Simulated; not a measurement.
Cartesian coordinates (Å):
```xyz
10

C     -2.0688    -0.4442    -0.6480
C     -0.9687    -0.4274     0.0611
C      0.1504    -0.3847     0.7404
Si     1.6354     0.5782     0.1346
H     -2.2421    -1.2105    -1.4066
H     -2.8512     0.3029    -0.4974
H      0.2148    -0.9296     1.6904
H      2.8111    -0.3329    -0.0353
H      1.3032     1.2204    -1.1705
H      2.0159     1.6282     1.1317
```
Charge 0, spin multiplicity 1.

Computed with frozen-core CCSD(T)/cc-pVTZ // PBE-D3(BJ)/def2-TZVP.

```json
{
  "HF energy": "-406.02015 Ha",
  "MP2 correlation energy": "-0.59991 Ha"
}
```

Task: Estimate the CCSD correlation energy, the (T) correction, the total energy and the T1 diagnostic.

Result: 
| Property | Result |
|---|---|
| CCSD correlation energy | -0.64349 Ha |
| (T) correction | -0.02992 Ha |
| CCSD(T) total energy | -406.69356 Ha |
| T1 diagnostic | 0.013 |
